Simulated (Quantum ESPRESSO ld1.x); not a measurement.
Results of a calculation; reference values are marked as such.
Species: Cu15+. Configuration: [Ne] 3s2 3p2.

Code: ld1.x of Quantum ESPRESSO 7.5. Model: non-relativistic Kohn-Sham, LDA (Slater exchange, Perdew-Zunger correlation), spin-polarised, spherical densities, point nucleus; open shells are filled with parallel spins first.

Energy parts (eV):
part                     energy
total                 -41562.63
kinetic                41534.46
electron-nucleus      -91526.58
Hartree                 9742.22
exchange-correlation   -1312.74

Orbitals (lengths in bohr, moments of r in powers of bohr):
orbital,occ.,eigenvalue (eV),<1/r>
1s up,1,-9258.318,28.47
1s down,1,-9256.350,28.47
2s up,1,-1552.359,6.239
2s down,1,-1550.395,6.243
2p up,3,-1429.391,6.203
2p down,3,-1427.056,6.204
3s up,1,-537.086,2.369
3s down,1,-530.010,2.361
3p up,2,-497.369,2.309
3p down,0,-490.299,2.303

The highest occupied level is 3p up at -497.37 eV. Summed over all electrons, <r^2> = 2.119 bohr^2, which gives a Langevin (diamagnetic) susceptibility term of -1.68 x 10^-6 cm^3/mol. For comparison, the ionisation energy in NIST's Atomic Spectra Database is 519 eV (semi-empirical). In exact Kohn-Sham theory the highest level is minus the ionisation energy, but local and semilocal functionals leave it too shallow, through self-interaction and a potential that decays too fast; potentials with the right tail come closer. Virial ratio -V/T = 2.00068.

Run time: the calculation behind this took 1.5 s (wall time) on one thread (processor not recorded).
